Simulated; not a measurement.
The nobelium ion No2+, configuration [Rn] 5f13.5 6f0.5 (fractional occupations, a model configuration). Method: Dirac Kohn-Sham, LDA (Slater exchange, VWN5 correlation), spin-unpolarised, spherical densities, point nucleus; open shells fill j = l - 1/2 first; computed with a radial shooting solver on a logarithmic mesh with Libxc functionals.

Spin-orbit splittings of the eigenvalues, e(l+1/2) - e(l-1/2), with zeta = 2 splitting/(2l+1) and mean radii in bohr:

| shell | occ. | splitting (eV) | zeta (eV) | <r> j=l-1/2 | <r> j=l+1/2 |
|---|---|---|---|---|---|
| 2p | 6 | 6493 | 4329 | 0.03804 | 0.04975 |
| 3p | 6 | 1536 | 1024 | 0.1169 | 0.1378 |
| 3d | 10 | 289.9 | 115.9 | 0.1180 | 0.1240 |
| 4p | 6 | 421.0 | 280.7 | 0.2666 | 0.3063 |
| 4d | 10 | 73.65 | 29.46 | 0.2993 | 0.3105 |
| 4f | 14 | 20.71 | 5.916 | 0.2922 | 0.2975 |
| 5p | 6 | 111.6 | 74.42 | 0.5604 | 0.6437 |
| 5d | 10 | 16.33 | 6.532 | 0.7002 | 0.7284 |
| 5f | 13.5 | 2.408 | 0.6880 | 1.012 | 1.049 |
| 6p | 6 | 17.24 | 11.49 | 1.332 | 1.608 |
| 6f | 0.5 | 0.02031 | 0.005804 | 6.428 | 6.468 |

The run behind this took 0.3 s of wall time on one thread (processor not recorded).
